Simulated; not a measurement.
The aim was a calculation of H2MoO4, charge +1, doublet, at a GFN2-xTB geometry (such geometries of metal compounds can be far from the true shape) (the multiplicity is a formal guess) (all electrons, no relativity) with CAM-B3LYP/3-21G run with an electronic-structure code.

Here is a job for the program.
Input:
```yaml
crystal:
  periodic: [false, false, false]
  atoms:
    - {symbol: Mo, position_ang: [0.04158420, 0.00075306, 0.00511570]}
    - {symbol: O, position_ang: [2.17222773, 1.46657487, -1.79513120]}
    - {symbol: O, position_ang: [1.72343620, -1.39602699, 2.27437629]}
    - {symbol: O, position_ang: [-1.50279826, -2.23998998, -1.74140056]}
    - {symbol: H, position_ang: [-2.24451287, -3.58045946, -2.76612055]}
    - {symbol: O, position_ang: [-1.95885858, 2.17730168, 1.31554709]}
    - {symbol: H, position_ang: [-2.97408002, 3.48595422, 2.12412858]}
basis:
  gaussian:
    orbitals: 3-21G.json
hamiltonian:
  xc: cam_b3lyp
total_charge: 1
magnetization: {spin_polarized: true, initial_magnetization: 1}
```
The basis file holds 3-21G in the JSON format of the Basis Set Exchange.

The log (banner, timings and long lists left out):

```
Functional definition: CAM-B3LYP
862 factors; integrals over basis functions are off by at most 6.0e-4 eV
264 factors; integrals over basis functions are off by at most 1.5e-3 eV
mean field evaluation 1: about -115722.4230 eV, gradient 1.2e2 eV
mean field evaluation 2: about -114470.8941 eV, gradient 3.9e2 eV
mean field evaluation 4: about -115490.3785 eV, gradient 2.2e2 eV
mean field evaluation 8: about -115864.2702 eV, gradient 1.3e1 eV
mean field evaluation 16: about -115879.8603 eV, gradient 5.7e-1 eV
mean field evaluation 32: about -115879.8997 eV, gradient 6.1e-2 eV
mean field evaluation 64: about -115842.7276 eV, gradient 3.8e1 eV
mean field evaluation 96: about -115840.6790 eV, gradient 3.9e1 eV
mean field evaluation 128: about -115819.6988 eV, gradient 4.8e1 eV
mean field evaluation 160: about -115817.9799 eV, gradient 4.9e1 eV
mean field evaluation 192: about -115861.6411 eV, gradient 2.3e1 eV
mean field evaluation 224: about -115854.0982 eV, gradient 2.4e1 eV
mean field evaluation 256: about -115867.3444 eV, gradient 2.4e1 eV
mean field evaluation 288: about -115864.6813 eV, gradient 2.4e1 eV
mean field evaluation 320: about -115870.7162 eV, gradient 2.4e1 eV
mean field evaluation 352: about -115870.8654 eV, gradient 2.3e1 eV
mean field evaluation 384: about -115878.0755 eV, gradient 2.9e-3 eV
mean field evaluation 416: about -115878.0720 eV, gradient 8.6e-3 eV
mean field evaluation 448: about -115878.0721 eV, gradient 8.2e-6 eV
mean field evaluation 480: about -115878.9485 eV, gradient 4.0e-3 eV
mean field evaluation 512: about -115803.8575 eV, gradient 1.0e2 eV
mean field evaluation 544: about -115879.8495 eV, gradient 2.8e-4 eV
mean field evaluation 576: about -115874.8081 eV, gradient 8.5e0 eV
mean field evaluation 608: about -115877.2457 eV, gradient 4.6e0 eV
mean field -115879.89982154 eV, -4258.5077722243 hartree, gradient 6.0e-6 eV, S^2 6.670805; 10 other end points of the search recorded, 0 dependent functions left out
reference -115879.90000874 eV, -4258.5077791040 hartree; 38, 37 occupied and 41, 42 virtual orbitals, 862 factors
Total energy: -115879.90000874 eV, -4258.5077791040 hartree
```

Task: Diagnose this run.

Result: Coordinates in bohr were typed under position_ang. The run ends without an error, but with the wrong result: -4258.50778 Eh against -4259.22036 Eh for the correct input (447.1 kcal/mol). Signs: <S^2> 6.67 in place of 0.83. Mend: convert them to ångström.
Input:
```diff
   atoms:
-    - {symbol: Mo, position_ang: [0.04158420, 0.00075306, 0.00511570]}
-    - {symbol: O, position_ang: [2.17222773, 1.46657487, -1.79513120]}
-    - {symbol: O, position_ang: [1.72343620, -1.39602699, 2.27437629]}
-    - {symbol: O, position_ang: [-1.50279826, -2.23998998, -1.74140056]}
-    - {symbol: H, position_ang: [-2.24451287, -3.58045946, -2.76612055]}
-    - {symbol: O, position_ang: [-1.95885858, 2.17730168, 1.31554709]}
-    - {symbol: H, position_ang: [-2.97408002, 3.48595422, 2.12412858]}
+    - {symbol: Mo, position_ang: [0.02200541, 0.00039850, 0.00270711]}
+    - {symbol: O, position_ang: [1.14949341, 0.77607800, -0.94994252]}
+    - {symbol: O, position_ang: [0.91200316, -0.73874567, 1.20354810]}
+    - {symbol: O, position_ang: [-0.79524659, -1.18535165, -0.92150949]}
+    - {symbol: H, position_ang: [-1.18774506, -1.89469755, -1.46376796]}
+    - {symbol: O, position_ang: [-1.03658332, 1.15217843, 0.69615754]}
+    - {symbol: H, position_ang: [-1.57381537, 1.84468753, 1.12404044]}
 basis:
```
